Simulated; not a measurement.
All-electron atom: Md43+ in [Kr] 4d10 4f12 (the NIST ground configuration). All-electron calculation, scalar-relativistic Kohn-Sham, r2SCAN, spin-polarised, spherical densities, finite nucleus; open shells are filled with parallel spins first (spin-orbit coupling, left out, can overturn this in heavy ions); meta-GGA in the generalised Kohn-Sham scheme; Fermi nuclear charge, rms radius 5.89 fm (estimated from 0.836 A^(1/3) + 0.57 fm). Program: a radial shooting solver on a logarithmic mesh with Libxc functionals.

X-ray form factor f0, the Fourier transform of the density (f0(0) = 58):

sin(theta)/lambda (1/angstrom),f0 (electrons)
0.05,57.941
0.1,57.765
0.15,57.472
0.2,57.067
0.25,56.551
0.3,55.930
0.4,54.393
0.5,52.506
0.6,50.329
0.8,45.365
1,40.035
1.25,33.574
1.5,27.935
2,20.044

The calculation behind this took 0.18 s on one thread (processor not recorded).
